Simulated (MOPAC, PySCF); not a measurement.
C₄H₈S, SMILES `CSC1CC1` (C–S–C–C torsion 76°), neutral singlet in the gas phase. 

Cartesian coordinates (Å):
```xyz
13

C      2.1354    -0.1468    -0.7555
S      0.9766    -1.1243     0.2407
C     -0.5708    -0.4532    -0.3350
C     -1.0305     0.9048     0.1270
C     -1.6935    -0.3339     0.6571
H      3.1411    -0.4481    -0.4647
H      2.0097     0.9177    -0.5591
H      2.0015    -0.3448    -1.8188
H     -0.8430    -0.7454    -1.3424
H     -0.3780     1.4483     0.7964
H     -1.5731     1.5177    -0.5807
H     -2.6899    -0.5776     0.3147
H     -1.4856    -0.6145     1.6804
```
Charge 0, spin multiplicity 1.

All levels are single points at this geometry (B3LYP-D3(BJ)/def2-TZVP); Pople sets use spherical d functions. Orbital energies aren't observables, and empty levels follow the basis.

SVWN5/6-31G* in PySCF gives gap (eV) = 5.25.

### Question
Estimate the gap (eV) from each of these levels: B3LYP-D3(BJ)/def2-TZVP in PySCF; M06-2X/def2-TZVP in PySCF; PBE-D3(BJ)/def2-TZVP in PySCF; B3LYP/3-21G in PySCF; B3LYP/6-311+G** in PySCF; B3LYP/LANL2DZ in PySCF; PBE/6-31G* in PySCF; PM3 in MOPAC.

### Answer

| level | gap (eV) |
|---|---|
| B3LYP-D3(BJ)/def2-TZVP in PySCF | 6.69 |
| M06-2X/def2-TZVP in PySCF | 9.16 |
| PBE-D3(BJ)/def2-TZVP in PySCF | 5.03 |
| B3LYP/3-21G in PySCF | 7.65 |
| B3LYP/6-311+G** in PySCF | 6.11 |
| B3LYP/LANL2DZ in PySCF | 7.43 |
| PBE/6-31G* in PySCF | 5.35 |
| PM3 in MOPAC | 9.35 |
